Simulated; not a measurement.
Neutral polonium, configuration [Xe] 4f14 5d10 6s1.5 6p4.5 (fractional occupations, a model configuration). Calculated with a radial shooting solver on a logarithmic mesh with Libxc functionals: Dirac Kohn-Sham, PBE, spin-unpolarised, spherical densities, point nucleus; open shells are shared between the two j in proportion to 2j + 1.

Spin-orbit splittings of the eigenvalues, e(l+1/2) - e(l-1/2), with zeta = 2 splitting/(2l+1) and mean radii in bohr:

shell  occ.  splitting (eV)  zeta (eV)  <r> j=l-1/2  <r> j=l+1/2
2p        6            2457       1638      0.05291      0.06208
3p        6           552.1      368.0       0.1587       0.1754
3d       10           116.5      46.61       0.1521       0.1571
4p        6           137.0      91.30       0.3704       0.4052
4d       10           25.55      10.22       0.4079       0.4189
4f       14           5.977      1.708       0.4261       0.4321
5p        6           27.14      18.09       0.8594       0.9468
5d       10           3.450      1.380        1.151        1.191
6p      4.5           2.494      1.663        2.517        2.913

Timing: the calculation behind this needed 0.24 s (wall time) on one thread (processor not recorded).
